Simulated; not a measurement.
Values are calculated unless marked as measured or tabulated.
Valence configurations of the polonium ion Po2+. Level of theory: scalar-relativistic Kohn-Sham, PBE, spin-polarised, spherical densities, finite nucleus; open shells are filled with parallel spins first (spin-orbit coupling, left out, can overturn this in heavy ions); Fermi nuclear charge, rms radius 5.5628 fm (a radial shooting solver on a logarithmic mesh with Libxc functionals). Energies are relative to [Hg] 6p2; eigenvalues in eV for spin up.

| valence | E (eV) | moment (Bohr magnetons) | e(4f) | e(5d) | e(6p) | e(6s) |
|---|---|---|---|---|---|---|
| [Hg] 6p2 | 0.000 | 2 | -191.53 | -51.558 | -21.862 | -34.558 |
| [Xe] 4f14 5d10 6s1 6p3 | 10.659 | 4 | -193.16 | -53.218 | -23.096 | -36.101 |
| [Xe] 4f14 5d9.5 6s2 6p2.5 | 15.000 | 3 | -194.97 | -54.242 | -22.824 | -35.954 |
| [Xe] 4f14 5d10 6p4 | 26.080 | 2 | -195.09 | -54.763 | -23.413 | - |
| [Xe] 4f14 5d8.5 6p5.5 | 77.932 | 2 | -205.42 | -62.555 | -25.267 | - |
| [Xe] 4f14 5d7.5 6s2 6p4.5 | 85.088 | 4 | -208.99 | -64.864 | -25.688 | -40.600 |
| [Xe] 4f13.5 5d10 6s2 6p2.5 | 87.109 | 3 | -202.51 | -55.132 | -22.897 | -36.086 |
| [Xe] 4f14 5d7.5 6s1 6p5.5 | 99.723 | 4 | -210.70 | -66.431 | -26.366 | -41.601 |
| [Xe] 4f13.5 5d9.5 6s2 6p3 | 103.31 | 4 | -205.98 | -57.824 | -23.826 | -37.449 |
| [Xe] 4f13 5d10 6s2 6p3 | 178.86 | 4 | -213.64 | -58.745 | -23.905 | -37.588 |

NIST lists [Hg] 6p2 as the ground configuration; this level of theory agrees among the configurations tried. The energies are those of spherical high-spin densities, not of single terms.

Time and hardware: 10 timed runs behind this needed 0.24 to 0.27 s of wall time each (median 0.25 s), on one thread (processor not recorded).
